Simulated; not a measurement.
Spin states of [NbH4]−, started tetrahedral. Each multiplicity (1, 3) was relaxed separately, from its own r2SCANh/def2-TZVPD with def2 ECPs geometry; that of the singlet:

```xyz
5

Nb    -0.0001     0.0000    -0.0001
H     -0.0902    -0.1346     1.8212
H      1.6956     0.1601    -0.6654
H     -0.7502     1.5208    -0.6848
H     -0.8551    -1.5463    -0.4710
```

Charge -1. Energies are electronic, without zero-point terms. Only these multiplicities were tried. The multiplicity alone is fixed; the spatial state is the one that the search reached.

Results with CCSD(T)/def2-TZVPD with def2 ECPs (restricted for the singlet, unrestricted otherwise):

```json
[
 {"state": "singlet", "ΔE (kcal/mol)": "25.1", "<S²> of the reference": "0.00", "point group": "D2d", "bonding": "same bonds, four-coordinate with largest angles of 114° and 114°", "Hessian": "minimum"},
 {"state": "triplet", "ΔE (kcal/mol)": "0.0", "<S²> of the reference": "2.02", "point group": "Td", "bonding": "same bonds, tetrahedral", "Hessian": "minimum"}
]
```

- singlet: distances Nb1–H2 1.837 Å, Nb1–H3 1.837 Å, Nb1–H4 1.837 Å, Nb1–H5 1.837 Å; angles at Nb1 100, 100, 114, 114, 114, 114°.
- triplet: distances Nb1–H2 1.843 Å, Nb1–H3 1.843 Å, Nb1–H4 1.843 Å, Nb1–H5 1.843 Å; angles at Nb1 109, 109, 109, 109, 109, 109°.

Frozen orbitals beyond the core potentials: 0. Spin–orbit coupling is left out, which matters for heavy atoms.
singlet: The log notes that the restricted HF determinant, a minimum among restricted ones, is lowered by spin polarisation, as is common in HF with low-lying triplets, stretched bonds or diradicals.
singlet: A triplet lies lower and the symmetry allows degenerate orbitals, so this restricted singlet may rest on one determinant of a state that needs two.
